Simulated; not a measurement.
Basis-set extrapolation for CH$_{5}$BOSi (PBE0-D4/def2-TZVP geometry, frozen core). Multiplicity 1, RHF reference.

```json
{"": "HF", "def2-TZVPP": "-429.274170", "def2-QZVPP": "-429.289604"}
{"": "MP2 correlation", "def2-TZVPP": "-0.626041", "def2-QZVPP": "-0.670265"}
{"": "CCSD(T) correlation", "def2-TZVPP": "-0.691975", "def2-QZVPP": "not run"}
```

Energies in hartree. Use E(X) = E(∞) + A·exp(−7.88·√X) for Hartree–Fock and E(X) = E(∞) + B·X^(−2.97) for correlation, with X = 3 and 4, and add CCSD(T) minus MP2 of the smaller set to the MP2 limit.

Problem. What is the CCSD(T) energy at the basis-set limit?

Solution. HF limit: -429.289604 + (-0.015434) × 0.13774 = -429.29173. MP2 limit: -0.670265 + (-0.044224) × 0.74074 = -0.70302. Higher-order term: -0.691975 − (-0.626041) = -0.06593. Total: -430.06068 hartree, 2.57 eV below CCSD(T)/def2-TZVPP.

Wall-clock times of runs on this molecule (9 atoms): PBE0-D4/def2-TZVPP single point, 2.6 s; PBE0-D4/def2-TZVP vibrational analysis, 2 min. They ran on 2 threads of Intel Xeon 6975P-C. The hosts were shared, so the times are rough. The program was a development build.
